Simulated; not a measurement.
Program: an electronic-structure code.

The input (input.yaml):

```yaml
crystal:
  periodic: [false, false, false]
  atoms:
    - { symbol: B, position_ang: [-0.5598, 1.144, -0.0622] }
    - { symbol: C, position_ang: [0.4187, 0.0118, 1.0353] }
    - { symbol: C, position_ang: [0.0076, -1.4589, 1.0429] }
    - { symbol: H, position_ang: [-1.7, 0.8971, 0.0507] }
    - { symbol: H, position_ang: [-0.1783, 2.2427, 0.0929] }
    - { symbol: H, position_ang: [0.2481, 0.2549, -0.3362] }
    - { symbol: C, position_ang: [0.0461, 0.5175, -1.6998] }
    - { symbol: H, position_ang: [0.1499, 0.4502, 1.9961] }
    - { symbol: H, position_ang: [1.5052, 0.1055, 0.9538] }
    - { symbol: H, position_ang: [0.3262, -1.9725, 0.1356] }
    - { symbol: H, position_ang: [0.449, -1.9832, 1.8909] }
    - { symbol: H, position_ang: [-1.0743, -1.5494, 1.1202] }
    - { symbol: H, position_ang: [-0.4982, 1.1794, -2.3658] }
    - { symbol: H, position_ang: [-0.2452, -0.499, -1.9506] }
    - { symbol: H, position_ang: [1.105, 0.66, -1.904] }
magnetization:
  spin_polarized: true
basis:
  gaussian: { orbitals: "6-31G" }
hamiltonian:
  xc: pbe0
md:
  timestep: 0.5
  n_steps: 25
  ensemble: npt_langevin
  temperature: 300.0
  initial_velocities: maxwell_boltzmann
  seed: 550071
  pressure: 1.0
```

Launched with:

```bash
$ dft run input.yaml --threads 1 --pin off --max-ram 2048MiB --backend cpu --events-out ev --progress --plain --runs-dir out
```

Q: What happens when this is run?

A: The input was rejected before any iteration.

```
Error: invalid value for `basis.gaussian`: such a run doesn't read md.pressure; remove what it names
```

Time and hardware: the PBE0/6-31G dynamics run behind this (15 atoms in its input) lasted 0.03 s of wall time on one thread of Arm Neoverse V1. The host was shared with other jobs. The program was a development build.
